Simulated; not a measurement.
Reactions of C$_{2}$H$_{7}$NO, SMILES `NCCO`.

Calculated with an electronic-structure code (gas phase, PBE0-D4/def2-TZVP geometries, no zero-point term in ΔE). CCSD(T)/CBS adds triple-zeta CCSD(T) − MP2 to the extrapolated MP2 energy (def2 sets, frozen cores). Small cases extrapolate CCSD(T) itself. DFT in def2-TZVPP. B3LYP here is the variant with VWN-RPA as its local correlation; programs differ in this. Each species was taken in one conformer, which may not be the lowest.

| reaction | ωB97X-V (kcal/mol) | B3LYP-D4 (kcal/mol) | CCSD(T)/CBS(def2) (kcal/mol) |
| --- | --- | --- | --- |
| `NCCO` + `[SiH3]S` → `NCS[SiH3]` + CH₃OH | 8.1 | 6.6 | 7.7 |
| `NCCO` + `C#CS` → `C#CSCN` + CH₃OH | -0.1 | -2.3 | -0.4 |
| `NCCO` + `OB[SiH3]` → `OCOB[SiH3]` + CH₃NH₂ | 6.0 | 5.5 | 7.3 |
| `NCCO` + CH₃NH₂ → `CNCCN` + H₂O | -5.2 | -5.3 | -6.7 |
| `NCCO` + NH₃ → `NCCN` + H₂O | -0.8 | -1.0 | -2.1 |
| `NCCO` + H₂O → `OCCO` + NH₃ | 1.3 | 1.2 | 2.7 |

Largest T1 diagnostic: 0.014, for `OB[SiH3]`.

Extrapolated directly: `NCCO` + H₂O → `OCCO` + NH₃.

Wall-clock times of runs on species here: PBE0-D4/def2-TZVP vibrational analysis (13 runs), 0.8 s to 4.9 min each. They ran on 2 to 4 threads of various AMD EPYC, Arm Neoverse and Intel Xeon processors (where recorded). Some shared hosts; development build.
